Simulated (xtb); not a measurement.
Cl2O2W, triplet, geometry from GFN2-xTB (such geometries of metal compounds can be far from the true shape) (the triplet is an excited state: this d0 tungsten(VI) compound has a singlet ground state).

Input for xtb:
```
$ xtb mol.xyz --gfn 1 --uhf 2 --etemp 5000 --json

# file mol.xyz
5

W      0.37433821    -0.07415431     0.12270466
O      1.49271735    -0.62827810    -1.01392940
O      0.74820365     0.18436419     1.74848290
Cl    -0.97950147     1.60541944    -0.73627097
Cl    -1.70452181    -1.07372945    -0.14352742
```

**Question.** What Mulliken charges in atom order does GFN1-xTB run with xtb give?

**Answer.** W1 1.64, O2 -0.64, O3 -0.64, Cl4 -0.18, Cl5 -0.18

**Question.** What is the computed dipole moment (GFN1-xTB)?

**Answer.** 2.01 D

**Question.** What total energy (a free energy at this electronic temperature) does GFN1-xTB give?

**Answer.** -20.2639 Eh
